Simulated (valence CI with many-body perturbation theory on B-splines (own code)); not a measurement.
## Fr³⁶⁺: calculated level list

Method: relativistic CI+MBPT: five valence electrons over a frozen Dirac-Fock core [Kr] 4d10, radial functions for each j: 7 s, 7 p, 7 d, 7 f, 4 g, 2 h, with the one-electron correlation potential Σ1 (screened to all orders), the two-electron term Σ2, the three-electron term Σ3, Breit, model QED; selected single and double excitations, second order for the rest, scaled by the run's own slope (own B-spline code, finite nucleus).

The last digits are not significant, and no measured levels were compared; by estimate large intervals hold to a few tenths of a per cent, small ones and those within an open d or f shell to about a per cent. Among the levels kept, up to 960 cm⁻¹ of a level comes from second order outside the variational space, and about a tenth of that is noise between levels of different J, which matters for small intervals. Only levels of the ground parity were solved; by the run's estimate the other parity begins above the list, which can be wrong where configurations are misplaced.

Levels 46 to 90 of 194, with energies above the lowest level, (4f5/2^5) J=5/2. "Leading %" is the weight of the configuration and term that name the level; weights of strongly mixed levels are sums over their largest components and can fall short. In the jj column 3d3/2^4 stands for four electrons in 3d with j = 3/2. Lifetimes count E1, E2, E3, M1 and M2 decay at the calculated energies, and are blank where another channel may lead or the interval is too uncertain; long ones can be off by a factor of two.

```tsv
No.	Configuration	Term	J	E (cm⁻¹)	Leading %	Lifetime	Second component	Leading jj
46	4f5	6H°	13/2	215210	31	56.2 μs	24 % 4f5 4L°	4f5/2^2 4f7/2^3 (63 %)
47	4f5	6P°	7/2	216070	21	638 μs	21 % 4f5 4F°	4f5/2^3 4f7/2^2 (68 %)
48	4f5	4F°	9/2	218800	30	218 μs	18 % 4f5 2H°	4f5/2^3 4f7/2^2 (66 %)
49	4f5	2K°	15/2	219590	32	90.8 μs	23 % 4f5 2L°	4f5/2^2 4f7/2^3 (49 %)
50	4f5	4G°	7/2	221210	21	66.3 μs	16 % 4f5 2G°	4f5/2^2 4f7/2^3 (46 %)
51	4f5	4F°	5/2	223810	38	243 μs	30 % 4f5 2D°	4f5/2^3 4f7/2^2 (82 %)
52	4f5	4D°	3/2	228820	47	42.4 μs	18 % 4f5 2P°	4f5/2^2 4f7/2^3 (63 %)
53	4f5	2H°	11/2	230430	36	95.0 μs	17 % 4f5 4H°	4f5/2^3 4f7/2^2 (68 %)
54	4f5	2I°	13/2	231750	29	189 μs	24 % 4f5 4H°	4f5/2^3 4f7/2^2 (84 %)
55	4f5	4K°	17/2	232240	53	96.2 μs	30 % 4f5 4M°	4f5/2^2 4f7/2^3 (94 %)
56	4f5	4G°	5/2	232530	52	45.8 μs	24 % 4f5 4F°	4f5/2^2 4f7/2^3 (76 %)
57	4f5	4G°	9/2	235690	37	51.7 μs	15 % 4f5 2H°	4f5/2^2 4f7/2^3 (52 %)
58	4f5	4P°	1/2	238870	70	54.1 μs	21 % 4f5 4D°	4f5/2^2 4f7/2^3 (58 %)
59	4f5	4H°	7/2	240240	28	63.7 μs	19 % 4f5 2F°	4f5/2^3 4f7/2^2 (46 %)
60	4f5	4M°	19/2	241670	52	112 μs	31 % 4f5 2M°	4f5/2^2 4f7/2^3 (92 %)
61	4f5	4K°	15/2	243370	54	99.1 μs	25 % 4f5 4L°	4f5/2^2 4f7/2^3 (96 %)
62	4f5	4H°	9/2	244570	29	65.5 μs	27 % 4f5 2G°	4f5/2^2 4f7/2^3 (70 %)
63	4f5	4F°	9/2	250530	24	59.5 μs	20 % 4f5 4I°	4f5/2^2 4f7/2^3 (64 %)
64	4f5	4G°	11/2	250670	29	81.6 μs	18 % 4f5 4I°	4f5/2^2 4f7/2^3 (50 %)
65	4f5	4F°	7/2	251170	38	111 μs	23 % 4f5 4D°	4f5/2^2 4f7/2^3 (68 %)
66	4f5	2O°	21/2	251470	50	128 μs	49 % 4f5 4M°	4f5/2^2 4f7/2^3 (86 %)
67	4f5	4L°	19/2	251550	53	97.6 μs	42 % 4f5 2N°	4f5/2^2 4f7/2^3 (96 %)
68	4f5	4H°	13/2	256370	41	92.9 μs	29 % 4f5 2K°	4f5/2^2 4f7/2^3 (68 %)
69	4f5	2M°	17/2	258760	47	118 μs	26 % 4f5 4L°	4f5/2^2 4f7/2^3 (88 %)
70	4f5	4P°	1/2	259350	49	66.4 μs	35 % 4f5 4D°	4f5/2^3 4f7/2^2 (60 %)
71	4f5	2F°	5/2	260660	27	55.6 μs	21 % 4f5 4D°	4f5/2^2 4f7/2^3 (70 %)
72	4f5	4F°	3/2	261860	29	60.9 μs	23 % 4f5 4D°	4f5/2^2 4f7/2^3 (54 %)
73	4f5	4H°	11/2	264140	30	80.7 μs	22 % 4f5 4G°	4f5/2^2 4f7/2^3 (71 %)
74	4f5	4H°	7/2	265270	33	63.5 μs	14 % 4f5 2G°	4f5/2^2 4f7/2^3 (43 %)
75	4f5	4P°	5/2	269320	31	73.9 μs	23 % 4f5 4F°	4f5/2^2 4f7/2^3 (74 %)
76	4f5	4G°	9/2	269630	36	123 μs	18 % 4f5 4F°	4f5/2^3 4f7/2^2 (52 %)
77	4f5	2K°	13/2	271930	40	88.5 μs	32 % 4f5 4I°	4f5/2^2 4f7/2^3 (63 %)
78	4f5	2H°	11/2	272570	23	89.0 μs	20 % 4f5 4H°	4f5/2^2 4f7/2^3 (75 %)
79	4f5	4I°	15/2	274450	45	76.1 μs	38 % 4f5 2L°	4f5/2^2 4f7/2^3 (78 %)
80	4f5	4H°	7/2	275500	32	61.3 μs	24 % 4f5 4F°	4f5/2^2 4f7/2^3 (48 %)
81	4f5	4K°	17/2	276920	42	527 μs	40 % 4f5 2L°	4f5/2^3 4f7/2^2 (61 %)
82	4f5	4G°	5/2	277930	33	42.0 μs	24 % 4f5 4D°	4f5/2^2 4f7/2^3 (70 %)
83	4f5	2O°	23/2	279320	100	342 μs		4f5/2^2 4f7/2^3 (100 %)
84	4f5	4G°	11/2	281340	33	92.5 μs	31 % 4f5 2H°	4f5/2^2 4f7/2^3 (48 %)
85	4f5	4F°	3/2	281930	26	45.7 μs	15 % 4f5 4S°	4f5/2^2 4f7/2^3 (56 %)
86	4f5	2G°	7/2	283450	47	93.0 μs	32 % 4f5 2F°	4f5/2^2 4f7/2^3 (87 %)
87	4f5	4I°	13/2	283840	33	166 μs	26 % 4f5 2I°	4f5/2^3 4f7/2^2 (51 %)
88	4f5	2H°	9/2	284370	32	107 μs	26 % 4f5 4F°	4f5/2^2 4f7/2^3 (72 %)
89	4f5	4K°	15/2	286090	40	113 μs	22 % 4f5 4I°	4f5/2^3 4f7/2^2 (45 %)
90	4f5	2D°	3/2	286350	42	79.9 μs	18 % 4f5 4P°	4f5/2^2 4f7/2^3 (73 %)
```

Where two levels of one J and parity lie close, their mixing, g and order are uncertain.

Time and hardware: the calculation behind this took 6.7 min (wall time) on one thread of Intel Xeon at 2.3 GHz. The host was shared with other jobs.
